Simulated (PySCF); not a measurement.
# Field gradients at the hydrogen positions

Compound: C4H9NOSi2.
Structure used (GFN2-xTB), in Å, numbered top down from 1:
```
atom  x, y, z in Å
N1    -0.0021   -2.5676    1.0961
C2    -0.1846   -1.5474    0.6086
C3    -0.4321   -0.2693    0.0231
Si4   -2.1109    0.3618    0.8020
C5    -0.7346   -0.3863   -1.4255
O6    -0.4624    0.4461   -2.2498
C7     0.6722    0.7461    0.3219
Si8    2.3883    0.1976   -0.3183
H9    -2.3688    1.6667    0.2036
H10   -3.1624   -0.6065    0.5068
H11   -1.8528    0.4441    2.2367
H12   -1.2920   -1.3046   -1.6957
H13    0.3961    1.6884   -0.1539
H14    0.7221    0.9281    1.3973
H15    2.7768   -1.0114    0.4079
H16    3.3100    1.2942   -0.0194
H17    2.3303   -0.0681   -1.7514
```

Level: PBE0/pcSseg-1 (PySCF, non-relativistic); Q(2H) = 0.00286 b; rigid geometry, the same for H and D, with no vibrational averaging.

**Question.** Rank these positions by the coupling χzz of a deuteron there, largest first.
A. H11 (Si–H hydrogen)
B. H12 (formyl hydrogen)
C. H13 (methylene hydrogen)

**Answer.** C (205 kHz), B (178 kHz), A (109 kHz).

**Question.** Tabulate Vzz, the asymmetry η and χzz = 234.96 MHz × Q × Vzz for every hydrogen position.

**Answer.** 
```csv
atom,bonded to,bond length (Å),Vzz (au),η,χzz (kHz)
H9,Si4,1.459,0.1634,0.02,110
H10,Si4,1.460,0.1626,0.03,109
H11,Si4,1.460,0.1629,0.02,109
H12,C5,1.108,0.2654,0.03,178
H13,C7,1.091,0.3058,0.06,205
H14,C7,1.092,0.3067,0.05,206
H15,Si8,1.463,0.1609,0.01,108
H16,Si8,1.463,0.1626,0.01,109
H17,Si8,1.459,0.1648,0.03,111
```

**Question.** Average by the element that carries the hydrogen.

**Answer.** on Si: 109 kHz over 6 positions, mean bond length 1.461 Å; on C: 197 kHz over 3 positions, mean bond length 1.097 Å.

Geometry: GFN2-xTB, one conformer, isolated molecule. GFN2-xTB bond lengths can be off by several hundredths of an ångström, more for odd bonds, and the gradients follow them. A larger basis could move these couplings by a tenth or more.

The run behind these numbers computed NMR shieldings as well. Hardware: one thread, Arm Neoverse V1 (aarch64), no GPU, shared host with 32 logical CPUs at a one-minute load of 34. Cost: 54 s wall, 0.91 GiB resident at most.
